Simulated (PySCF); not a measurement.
Choosing a molecule for a target property.

Each SMILES stands for a single optimised conformer of the isolated species, non-relativistic unless stated. Electronic properties by PySCF.

Dipoles, sizes and rotational constants follow the conformer. The torsions of the flexible species, by atom-mapped SMILES:
- `[CH2:1]=[CH:2][C:3](=[CH2:4])[CH:5]([CH3:6])[CH3:7]`: C1–C2–C3–C4 -176°, C2–C3–C5–C6 -158°
- `[CH3:1][SiH2:2][O:3][SiH2:4][CH3:5]`: C1–Si2–O3–Si4 -27°, Si2–O3–Si4–C5 52°

The conformers of `C=CN1CCCN1C=C` aren't listed.

(1) Wanted: electronic spatial extent ⟨r²⟩ about the centre of nuclear charge between 700 bohr² and 900 bohr² (wB97X-D/def2-SVPD) and static isotropic polarisability above 60 au (wB97X-D/def2-SVPD), at PBE0-D3(BJ)/def2-SVP geometries. Which candidate meets both?
A. `C=CC(=C)C(C)C`
B. `FC1=CC=CC2=CSC=C12`
C. `[H]B([H])([H])<-[Se](C)C`
D. `C[SiH2]O[SiH2]C`
E. `[H]B([H])([H])<-O(C)C`

(2) Wanted: HOMO–LUMO gap between 9.5 eV and 11.4 eV (wB97X-D/def2-SVPD) and HOMO energy below -7.6 eV (wB97X-D/def2-SVPD), at PBE0-D3(BJ)/def2-SVP geometries. Which candidate meets both?
A. `[H]B([H])([H])<-[Se](C)C`
B. `C=CC(=C)C(C)C`
C. `Fc1cccc2cscc12`
D. `C[SiH2]O[SiH2]C`
E. `[H]B([H])([H])<-O(C)C`
F. `C1CCN(C=C)N1C=C`

(3) Wanted: lowest triplet excitation (Tamm–Dancoff) between 5 eV and 7 eV (TDA wB97X-D/def2-SVPD) and lowest singlet excitation above 6.2 eV (TDDFT wB97X-D/def2-SVPD), at PBE0-D3(BJ)/def2-SVP geometries. Which candidate meets both?
A. `[H]B([H])([H])<-[Se](C)C`
B. `C=CN1CCCN1C=C`
C. `Fc1cccc2cscc12`
D. `[SiH3][SiH2]Br`
E. `[H]B([H])([H])<-O(C)C`

## Answers

(1) A. Computed values:
```csv
species,electronic spatial extent ⟨r²⟩ about the centre of nuclear charge,static isotropic polarisability
[H]B([H])([H])<-O(C)C,334 bohr²,50.5 au
[H]B([H])([H])<-[Se](C)C,503 bohr²,73.2 au
C=CC(=C)C(C)C,881 bohr²,88.8 au
C[SiH2]O[SiH2]C,927 bohr²,80.1 au
FC1=CC=CC2=CSC=C12,1506 bohr²,111.7 au
```

(2) A. Computed values:
```csv
species,HOMO–LUMO gap,HOMO energy
Fc1cccc2cscc12,7.60 eV,-7.72 eV
C=CC(=C)C(C)C,9.37 eV,-8.45 eV
C1CCN(C=C)N1C=C,9.71 eV,-7.44 eV
[H]B([H])([H])<-[Se](C)C,11.02 eV,-9.53 eV
[H]B([H])([H])<-O(C)C,11.72 eV,-9.75 eV
C[SiH2]O[SiH2]C,12.18 eV,-10.16 eV
```

(3) A. Computed values:
```
                 species  lowest triplet excitation (Tamm–Dancoff)  lowest singlet excitation
          Fc1cccc2cscc12                                   2.38 eV                    3.90 eV
           C=CN1CCCN1C=C                                   4.11 eV                    5.79 eV
          [SiH3][SiH2]Br                                   5.55 eV                    6.07 eV
[H]B([H])([H])<-[Se](C)C                                   5.77 eV                    6.31 eV
   [H]B([H])([H])<-O(C)C                                   7.42 eV                    7.64 eV
```

Time and hardware: 7 timed runs behind this (TDDFT wB97X-D/def2-SVPD; inputs of 8 to 21 atoms) needed 22 s to 4.2 min of wall time each (median 72 s), on one thread of various AMD EPYC, Arm Neoverse and Intel Xeon processors (where recorded). Some hosts were shared with other jobs, which can slow a run.
